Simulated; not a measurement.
Species: CH$_{7}$BN$_{2}$O (charge 0, singlet). 
Geometry from a B3LYP-D3(BJ)/def2-TZVP optimisation:
```xyz
12

C      1.9003     0.2423    -0.1613
O      0.7962    -0.4281     0.4031
B     -0.5029    -0.0908     0.0664
N     -0.7934     0.9468    -0.8639
N     -1.5283    -0.8389     0.7021
H      1.9302     0.1280    -1.2507
H      2.8078    -0.1957     0.2537
H      1.8924     1.3111     0.0807
H     -1.7289     1.2048    -1.1198
H     -0.0889     1.4901    -1.3266
H     -1.3079    -1.5679     1.3561
H     -2.5095    -0.6994     0.5502
```

Property: vertical ionisation energy (to the doublet state of charge +1; each state is the SCF solution reached for its spin), in eV. Valence correlation only, unless marked. UHF or UKS for open shells. No spin-orbit coupling. Non-relativistic. CBS(X,Y): correlation extrapolated as X^-3; Hartree-Fock from the larger set. [CCSD(T)-MP2]/basis is that difference in the basis named.

```
level                                                          program  vertical ionisation energy (eV)
-------------------------------------------------------------  -------  -------------------------------
SVWN5/def2-TZVPD                                               unnamed                             8.91
PBE/def2-TZVPD                                                 unnamed                             8.70
B3LYP/def2-TZVPD                                               unnamed                       (withheld)
PBE0/def2-TZVPD                                                unnamed                             9.01
BHLYP/def2-TZVPD                                               unnamed                             9.11
CAM-B3LYP/def2-TZVPD                                           unnamed                       (withheld)
wB97X-V/def2-TZVPD                                             unnamed                       (withheld)
B2PLYP/def2-TZVPD                                              unnamed                             9.14
SCS-MP2/aug-cc-pVTZ                                            unnamed                             9.61
CCSD/aug-cc-pVDZ                                               unnamed                             9.18
CCSD/aug-cc-pVTZ                                               unnamed                       (withheld)
RI-MP2/CBS(aug-cc-pVTZ,aug-cc-pVQZ)+[CCSD(T)-MP2]/aug-cc-pVTZ  unnamed                             9.44
```

Task: Complete the blanks.

Result: 
- B3LYP/def2-TZVPD, vertical ionisation energy (eV): 9.02
- CAM-B3LYP/def2-TZVPD, vertical ionisation energy (eV): 9.24
- wB97X-V/def2-TZVPD, vertical ionisation energy (eV): 9.28
- CCSD/aug-cc-pVTZ, vertical ionisation energy (eV): 9.34
